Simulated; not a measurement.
Gas-phase electronic energies from the program, PBE0-D4/def2-TZVP geometries. CCSD(T)/CBS is the MP2 limit (def2-TZVPP, def2-QZVPP) plus CCSD(T) − MP2 in def2-TZVPP, frozen cores. This one scheme is used for every species. DFT in def2-TZVPP. B3LYP here is the variant with VWN-RPA as its local correlation; programs differ in this. One conformer a species, not always the lowest.

Reaction (ligand exchange at the Si–C bond): `B[SiH2]C[SiH3]` + `OB(O)O` → `OB(O)O[SiH3]` + `B[SiH2]C`

```json
{"level": "r2SCAN-D4", "ΔE (kJ/mol)": "-84.5", "difference from CCSD(T)/CBS": "0.8"}
{"level": "PBE0-D4", "ΔE (kJ/mol)": "-76.2", "difference from CCSD(T)/CBS": "9.1"}
{"level": "B3LYP-D4", "ΔE (kJ/mol)": "-88.8", "difference from CCSD(T)/CBS": "-3.5"}
{"level": "ωB97X-V", "ΔE (kJ/mol)": "-85.7", "difference from CCSD(T)/CBS": "-0.4"}
{"level": "B2PLYP", "ΔE (kJ/mol)": "-91.0", "difference from CCSD(T)/CBS": "-5.7"}
{"level": "PBE", "ΔE (kJ/mol)": "-74.7", "difference from CCSD(T)/CBS": "10.6"}
{"level": "r2SCAN", "ΔE (kJ/mol)": "-85.0", "difference from CCSD(T)/CBS": "0.3"}
{"level": "B3LYP", "ΔE (kJ/mol)": "-92.0", "difference from CCSD(T)/CBS": "-6.7"}
{"level": "HF/def2-TZVPP", "ΔE (kJ/mol)": "-106.3", "difference from CCSD(T)/CBS": "-21.0"}
{"level": "CCSD/def2-TZVPP", "ΔE (kJ/mol)": "-87.9", "difference from CCSD(T)/CBS": "-2.6"}
{"level": "CCSD(T)/def2-TZVPP", "ΔE (kJ/mol)": "-85.1", "difference from CCSD(T)/CBS": "0.2"}
{"level": "HF/def2-QZVPP", "ΔE (kJ/mol)": "-107.8", "difference from CCSD(T)/CBS": "-22.5"}
{"level": "MP2/def2-QZVPP", "ΔE (kJ/mol)": "-86.1", "difference from CCSD(T)/CBS": "-0.8"}
{"level": "SCS-MP2/def2-QZVPP", "ΔE (kJ/mol)": "-91.0", "difference from CCSD(T)/CBS": "-5.7"}
{"level": "MP2/CBS(def2)", "ΔE (kJ/mol)": "-85.6", "difference from CCSD(T)/CBS": "-0.3"}
{"level": "CCSD/CBS(def2)", "ΔE (kJ/mol)": "-88.1", "difference from CCSD(T)/CBS": "-2.8"}
{"level": "CCSD(T)/CBS", "ΔE (kJ/mol)": "-85.3", "difference from CCSD(T)/CBS": "0"}
```

Largest T1 diagnostic among the species: 0.012.

From PBE to PBE0 (25 % exact exchange), in def2-TZVPP and without D4, ΔE moves by −3.2 kJ/mol. In def2-TZVPP, CCSD(T) changes the Hartree–Fock value by +21.3 kJ/mol (the triples alone add +2.8 kJ/mol) and MP2 changes it by +20.9 kJ/mol.

CCSD(T)/CBS has its own doubt, a few kJ/mol and more with outer-core shells, so smaller differences from it don't rank the levels.

Wall times of runs on species here (7 to 13 atoms): PBE0-D4/def2-TZVPP single point (4 runs), 1.3 to 2.9 s each; r2SCAN-D4/def2-TZVPP single point (4 runs), 2 to 4.8 s each; wB97X-V/def2-TZVPP single point (4 runs), 3.3 to 8.5 s each; PBE0-D4/def2-TZVP relaxation (4 runs), 8.5 to 43 s each; MP2/def2-QZVPP single point (3 runs), 17 to 23 s each; PBE0-D4/def2-TZVP vibrational analysis (2 runs), 82 s to 1.9 min each. They ran on 2 to 4 threads of various AMD EPYC and Arm Neoverse processors. The hosts were shared with other jobs. The program was a development build.
